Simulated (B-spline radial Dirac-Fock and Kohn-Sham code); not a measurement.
**Ionisation of each subshell: Es⁷⁶⁺**

System: Es⁷⁶⁺, [Ar] 3d5; nuclear rms radius 5.8505 fm (A = 252).

Calculated with a B-spline atomic structure program, using Dirac-Fock energy differences between relaxed states, corrected for Breit and QED terms. Electron correlation is not included. Energies are counted from the vacuum level.

All terms are in eV, carry their sign (relaxation lowers the binding energy) and add up to the binding energy; ⟨r⟩ is the mean radius of the orbital in the initial state.

```
subshell  −ε (Koopmans)  relaxation    Breit      QED  binding energy  ⟨r⟩ (bohr)
       K       145665.0      -53.12  -620.76  -334.40        144656.8       0.012
      L1        33023.0      -15.58   -81.00   -59.02         32867.4       0.050
      L2        32149.3      -20.26  -132.18    -7.33         31989.5       0.040
      L3        26534.7      -14.77   -65.21    -8.63         26446.1       0.051
      M1        12508.8       -2.27   -19.38   -15.09         12472.0       0.127
      M2        12137.8       -2.93   -31.34    -2.56         12101.0       0.118
      M3        10689.7       -1.99   -15.24    -2.85         10669.6       0.136
    M4,5        10044.4       -2.73   -10.41     0.19         10031.4       0.121
```

For the deepest level, K (1s), the Breit terms make up -0.429 % of the binding energy, QED -0.231 % and orbital relaxation -0.037 %.

Spin-orbit splittings: 2p 5543.4 eV, 3p 1431.3 eV.

Going to the tabulated ground configuration of the next ion removes an electron from M4,5 (3d), computed at 10031.4 eV. NIST lists 9910 ± 110 eV as the ionisation energy of this species (theoretical), -121.44 eV from the computed value. Where a p, d or f shell is open in either ion the computed value averages over both j values and all terms, while the table refers to the lowest levels; that difference holds spin-orbit splitting (largest in heavy or highly charged ions), term energies where several electrons share open shells, and correlation, and it can reach 10 % or more.
